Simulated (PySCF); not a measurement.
Coordinates in bohr (charge 0 multiplicity 1):
```
Ac   -0.0668    0.0000   -0.6266
S    -4.0373    0.0000    1.9732
Cl    4.1210    0.0000    2.3012
```

Level of theory: PySCF, B3LYP, basis Ac Stuttgart RSC 1997 with ECP60, S def2-SVP, Cl def2-SVP (scalar-relativistic core potentials, no spin–orbit coupling, density fitting).

This geometry of AcSCl is a stationary point at this level.

(1) What is the point group?

(2) Is it a minimum?

(3) List the harmonic modes with their infrared intensities.

(4) What are the dipole moment and the gap between the highest occupied and lowest empty levels?

## Answers

(1) Cs.

(2) Yes: all harmonic wavenumbers are real.

(3) 
| symmetry | ω (cm⁻¹) | IR (km/mol) |
| --- | --- | --- |
| a' | 81 | 8.6 |
| a' | 294 | 62.8 |
| a' | 407 | 56.2 |

(4) 8.86 D and 2.75 eV.

This need not be the most stable arrangement of these atoms. Spin–orbit coupling, left out here, can matter for elements this heavy.

The PySCF run behind this (3 atoms in its input) took 60 s of wall time on 4 threads (processor not recorded).
